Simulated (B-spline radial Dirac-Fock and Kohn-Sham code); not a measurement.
# Magnetic form factor of the 5d shell of Cm²⁰⁺

System: the Cm²⁰⁺ ion, [Xe] 4f14 5d8.

The run's input, task.json:

```json
{"items": [{
  "Z": 96,
  "q": 20,
  "cfg": [[1, 0, 2], [2, 0, 2], [2, 1, 6], [3, 0, 2], [3, 1, 6], [3, 2, 10], [4, 0, 2], [4, 1, 6], [4, 2, 10], [4, 3, 14], [5, 0, 2], [5, 1, 6], [5, 2, 8]],
  "A": 247,
  "rrms": 5.8153,
  "do": ["scatter"],
  "s": [0.0, 0.07, 0.09, 0.1, 0.13, 0.15, 0.18, 0.21, 0.26, 0.31, 0.36, 0.44, 0.52, 0.62, 0.74, 0.89, 1.06, 1.27, 1.52, 1.81, 2.17, 2.59, 3.09],
  "pz": [0, 0.1, 0.14, 0.2, 0.29, 0.41, 0.58, 0.82, 1.2, 1.7, 2.4, 3.4, 4.8, 6.8, 9.6, 14.0, 19.0, 28.0, 39.0, 56.0, 79.0],
  "hv_scatter": [2000, 8047.8, 17479.3, 50000, 100000, 200000, 500000, 1000000]
}]}
```

Command: `python xray_run.py task.json out`

The computed values come from a B-spline atomic structure program: relativistic Hartree-Fock (Dirac-Fock) wave functions, averaged over the configuration. ⟨j_K⟩ is the integral of the 5d radial density with the spherical Bessel function j_K(4πsr), s = sin θ/λ.

```
s (Å⁻¹)     ⟨j0⟩     ⟨j2⟩    ⟨j4⟩
      0   1.0000   0.0000  0.0000
   0.07   0.9780   0.0088  0.0000
   0.09   0.9638   0.0144  0.0001
    0.1   0.9555   0.0176  0.0001
   0.13   0.9258   0.0293  0.0003
   0.15   0.9023   0.0384  0.0005
   0.18   0.8619   0.0538  0.0011
   0.21   0.8161   0.0709  0.0019
   0.26   0.7302   0.1019  0.0043
   0.31   0.6361   0.1340  0.0082
   0.36   0.5383   0.1649  0.0139
   0.44   0.3843   0.2068  0.0269
   0.52   0.2460   0.2341  0.0443
   0.62   0.1098   0.2432  0.0701
   0.74   0.0086   0.2199  0.1009
   0.89  -0.0346   0.1571  0.1278
   1.06  -0.0170   0.0777  0.1326
   1.27   0.0274   0.0109  0.1046
   1.52   0.0515  -0.0110  0.0533
```

Radial moments of the shell: ⟨r²⟩ = 0.6152, ⟨r⁴⟩ = 0.5335, ⟨r⁶⟩ = 0.6029 in powers of bohr.
